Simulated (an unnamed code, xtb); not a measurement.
Two isomers of C3H7In

We compare a, `CC[CH2][In]`, a singlet, with b, `C[CH](C)[In]`, a singlet. Both are isolated molecules in the gas phase, relaxed with PBE0-D3(BJ)/def2-SVP; the shapes shown needn't be the lowest conformers.

a (Å):

```xyz
11

C    -0.0468   -0.7341    0.6774
C     1.3564   -0.1681    0.4886
C     1.6496    1.0749    1.3264
In    3.7420    1.9049    1.0343
H    -0.2212   -1.6292    0.0576
H    -0.8109    0.0140    0.4107
H    -0.2185   -1.0145    1.7293
H     1.5040    0.0537   -0.5855
H     2.0900   -0.9639    0.7191
H     1.5099    0.8526    2.4026
H     0.9210    1.8755    1.0911
```

b (Å):

```yaml
atoms:
  - { symbol: C, position_ang: [0.9031, -0.2887, 1.1352] }
  - { symbol: C, position_ang: [-0.0590, 0.7803, 0.6326] }
  - { symbol: C, position_ang: [0.1787, 1.1189, -0.8338] }
  - { symbol: In, position_ang: [0.1090, 2.6648, 1.9180] }
  - { symbol: H, position_ang: [0.8574, -1.2163, 0.5301] }
  - { symbol: H, position_ang: [1.9556, 0.0480, 1.0946] }
  - { symbol: H, position_ang: [0.7011, -0.5836, 2.1795] }
  - { symbol: H, position_ang: [1.1839, 1.5476, -1.0030] }
  - { symbol: H, position_ang: [-0.5508, 1.8496, -1.2238] }
  - { symbol: H, position_ang: [0.1144, 0.2273, -1.4890] }
  - { symbol: H, position_ang: [-1.0959, 0.4104, 0.7495] }
```

Runs give these differences E(b) − E(a): GFN2-xTB +1.18 kcal/mol; HF/STO-3G +2.79 kcal/mol (at GFN2-xTB geometries); r2SCAN-D4/def2-SVP +2.22 kcal/mol (at GFN2-xTB geometries).

Task: Estimate E(b) − E(a) at the level CCSD(T)/def2-SVP + ΔMP2/def2-TZVPP.

Result: Too close to call at this level: CCSD(T)/def2-SVP + ΔMP2/def2-TZVPP gives E(b) − E(a) = +1.60 kcal/mol.

Level by level:

| level | geometry | E(b) − E(a) (kcal/mol) | departure from the last row (kcal/mol) | job, with rough time for the two |
| --- | --- | --- | --- | --- |
| GFN2-xTB | GFN2-xTB | +1.18 | −0.42 | optimisation |
| HF/STO-3G | GFN2-xTB | +2.79 | +1.19 | single point, 0.64 s |
| r2SCAN-D4/def2-SVP | GFN2-xTB | +2.22 | +0.63 | single point, 3.5 s |
| PBE0-D3(BJ)/def2-SVP | PBE0-D3(BJ)/def2-SVP | +1.55 | −0.05 | optimisation, 26 s |
| HF/def2-SVP | PBE0-D3(BJ)/def2-SVP | +2.89 | +1.29 | part of the CCSD(T) run |
| MP2/def2-SVP | PBE0-D3(BJ)/def2-SVP | +1.62 | +0.03 | part of the CCSD(T) run |
| CCSD(T)/def2-SVP | PBE0-D3(BJ)/def2-SVP | +1.76 | +0.16 | single point |
| CCSD(T)/def2-SVP + ΔMP2/def2-TZVPP | PBE0-D3(BJ)/def2-SVP | +1.60 |  | single point, 26 s |

As drawn, both hold the same kinds of bond in the same numbers. Structure a has 1 methyl group, b 2.

The largest departure from CCSD(T)/def2-SVP + ΔMP2/def2-TZVPP is that of HF/def2-SVP, 1.29 kcal/mol. The last row adds to CCSD(T) the change of the MP2 difference between the two basis sets, here −0.16 kcal/mol.

With harmonic frequencies from PBE0-D3(BJ)/def2-SVP (ideal gas, rigid rotor, one conformer each, 400 K, 1 atm): on the last row, ΔE + ΔZPE = +1.37, ΔH = +1.49, ΔG = +1.40 kcal/mol.

The correlated steps freeze 7 core orbitals; the filled d shell of In is correlated, in a basis made for valence electrons. Atoms past krypton carry core potentials in the def2 sets, other sets are all-electron and non-relativistic, and no spin–orbit term is included. Codes used: unnamed code, xtb 6.7.1; the last row on 2 threads of Arm Neoverse V2 on a shared host.
